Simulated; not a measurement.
All-electron atom: Lr3+ in [Rn] 5f14. Calculated with a radial shooting solver on a logarithmic mesh with Libxc functionals: scalar-relativistic Kohn-Sham, AM05, spin-polarised, spherical densities, point nucleus.

Local quantities along the radius. ELF = 1/(1 + alpha^2) is the electron localisation function; alpha = (tau - tau_W)/tau_unif compares the Pauli kinetic energy density with that of the uniform gas (summed over spins); -r V(r) is the screened charge that the Kohn-Sham potential of spin up presents (atomic units). tau is taken from the large components.

| r (bohr) | ELF | alpha | -r V(r) |
|---|---|---|---|
| 0.001169 | 1.000 | 0.02089 | 102.1 |
| 0.00135 | 0.999 | 0.02338 | 101.9 |
| 0.001572 | 0.999 | 0.02662 | 101.8 |
| 0.001815 | 0.999 | 0.03050 | 101.6 |
| 0.002096 | 0.999 | 0.03541 | 101.3 |
| 0.002421 | 0.998 | 0.04177 | 101.1 |
| 0.002796 | 0.997 | 0.05014 | 100.8 |
| 0.003255 | 0.996 | 0.06212 | 100.4 |
| 0.003759 | 0.994 | 0.07786 | 100.0 |
| 0.004342 | 0.990 | 0.09999 | 99.61 |
| 0.005014 | 0.983 | 0.1319 | 99.12 |
| 0.005837 | 0.968 | 0.1820 | 98.53 |
| 0.006741 | 0.939 | 0.2540 | 97.89 |
| 0.007785 | 0.884 | 0.3627 | 97.18 |
| 0.008991 | 0.784 | 0.5247 | 96.37 |
| 0.01038 | 0.638 | 0.7529 | 95.47 |
| 0.01209 | 0.475 | 1.051 | 94.39 |
| 0.01396 | 0.369 | 1.309 | 93.25 |
| 0.01612 | 0.334 | 1.413 | 91.98 |
| 0.01862 | 0.372 | 1.298 | 90.58 |
| 0.0215 | 0.475 | 1.052 | 89.03 |
| 0.02503 | 0.610 | 0.7990 | 87.20 |
| 0.02891 | 0.708 | 0.6421 | 85.30 |
| 0.03339 | 0.750 | 0.5780 | 83.20 |
| 0.03856 | 0.729 | 0.6104 | 80.92 |
| 0.04453 | 0.634 | 0.7602 | 78.43 |
| 0.05184 | 0.472 | 1.057 | 75.58 |
| 0.05987 | 0.361 | 1.331 | 72.68 |
| 0.06915 | 0.370 | 1.305 | 69.58 |
| 0.07986 | 0.494 | 1.012 | 66.28 |
| 0.09223 | 0.638 | 0.7532 | 62.78 |
| 0.1074 | 0.699 | 0.6561 | 58.93 |
| 0.124 | 0.636 | 0.7557 | 55.13 |
| 0.1432 | 0.460 | 1.083 | 51.22 |
| 0.1654 | 0.330 | 1.426 | 47.23 |
| 0.191 | 0.392 | 1.246 | 43.20 |
| 0.2223 | 0.591 | 0.8315 | 38.94 |
| 0.2568 | 0.702 | 0.6510 | 34.99 |
| 0.2966 | 0.683 | 0.6814 | 31.21 |
| 0.3425 | 0.523 | 0.9547 | 27.62 |
| 0.3955 | 0.323 | 1.448 | 24.22 |
| 0.4605 | 0.328 | 1.431 | 20.87 |
| 0.5318 | 0.523 | 0.9545 | 17.88 |
| 0.6142 | 0.637 | 0.7548 | 15.09 |
| 0.7093 | 0.613 | 0.7941 | 12.57 |
| 0.8257 | 0.527 | 0.9478 | 10.27 |
| 0.9536 | 0.469 | 1.063 | 8.472 |
| 1.101 | 0.473 | 1.056 | 7.042 |
| 1.272 | 0.509 | 0.9814 | 5.949 |
| 1.469 | 0.526 | 0.9496 | 5.143 |
| 1.71 | 0.480 | 1.041 | 4.533 |
| 1.975 | 0.365 | 1.319 | 4.113 |
| 2.281 | 0.208 | 1.953 | 3.799 |
| 2.634 | 0.080 | 3.402 | 3.576 |
| 3.042 | 0.020 | 7.052 | 3.426 |
| 3.541 | 0.003 | 18.73 | 3.316 |
| 4.09 | 0.000 | 58.38 | 3.238 |
| 4.723 | 0.000 | 225.4 | 3.176 |

On this mesh the ELF has minima near r = 0.016, 0.060, 0.17, 0.40, 0.95 bohr, which separate the shells, and maxima near 0.033 (0.75), 0.11 (0.70), 0.26 (0.70), 0.61 (0.64), 1.5 (0.53).

The calculation behind this needed 0.53 s on one thread (processor not recorded).
